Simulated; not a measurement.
Reactions of FGeH₆NSi, SMILES `[NH2][GeH2][SiH2]F`.

Gas-phase electronic energies from the program, PBE0-D4/def2-TZVP geometries. CBS: MP2 limit from def2 TZ/QZ plus the TZ coupled-cluster correction, frozen cores. This one scheme is used for every species. Functionals use def2-TZVPP. For Ge outer-core shells are correlated without core-valence functions, which leaves a few kJ/mol of doubt a bond. Scalar relativity is left out up to krypton. Each species was taken in one conformer, which may not be the lowest.

```tsv
reaction	CCSD(T)/CBS(def2) (eV)
`[NH2][GeH2][SiH2]F` + `OB(Cl)CCl` → `[NH2][GeH2][SiH2]Cl` + `OB(Cl)CF`	0.89
`[NH2][GeH2][SiH2]F` + `O[SiH2]O[SiH](F)F` → `F[SiH2]O[SiH](F)F` + `[NH2][GeH2][SiH2]O`	-0.10
`[NH2][GeH2][SiH2]F` + `O[SiH2][SiH2]S` → `[NH2][GeH2][SiH2]O` + `F[SiH2][SiH2]S`	?
`[NH2][GeH2][SiH2]F` + NH₃ → `N[SiH2][GeH2][NH2]` + H–F	0.82
`[NH2][GeH2][SiH2]F` + `O=C[SiH](O)Cl` → `O[SiH](Cl)[SiH2]F` + `[NH2][GeH2][CH]=O`	0.30
`[NH2][GeH2][SiH2]F` + `N[SiH](O)F` → `[NH2][GeH2][O][SiH](N)F` + `F[SiH3]`	-0.63
`[NH2][GeH2][SiH2]F` + `FCNC[SiH3]` → `[NH2][GeH2][CH2][SiH3]` + `FCN[SiH2]F`	?
`[NH2][GeH2][SiH2]F` + `N=CF` → `[NH2][GeH2][F]` + `N=C[SiH2]F`	-1.07
`[NH2][GeH2][SiH2]F` + `OCF` → `FCO[SiH2]F` + `[NH2][GeH3]`	?
`[NH2][GeH2][SiH2]F` + `OC(O)F` → `OC(F)O[SiH2]F` + `[NH2][GeH3]`	-1.12
```

Question: Fill in the missing values. (Estimate.)

Answer: the program gave: `[NH2][GeH2][SiH2]F` + `O[SiH2][SiH2]S` → `[NH2][GeH2][SiH2]O` + `F[SiH2][SiH2]S`: -0.06 eV; `[NH2][GeH2][SiH2]F` + `FCNC[SiH3]` → `[NH2][GeH2][CH2][SiH3]` + `FCN[SiH2]F`: -1.52 eV; `[NH2][GeH2][SiH2]F` + `OCF` → `FCO[SiH2]F` + `[NH2][GeH3]`: -1.05 eV.

Largest T1 diagnostic: 0.014, for `O=C[SiH](O)Cl`.

Wall times of runs on species here (2 to 13 atoms): PBE0-D4/def2-TZVPP single point (29 runs), 0.15 to 5.5 s each on 2 to 4 threads, plus one NVIDIA H100 GPU for one of the runs; CCSD(T)/def2-TZVPP single point (29 runs), 0.25 s to 6.3 min each on 2 to 4 threads, plus one NVIDIA H100 GPU for 3 of the runs. They ran on various AMD EPYC, Arm Neoverse and Intel Xeon processors (where recorded). Some hosts and some GPUs were shared, so the times are rough. The program was a development build.
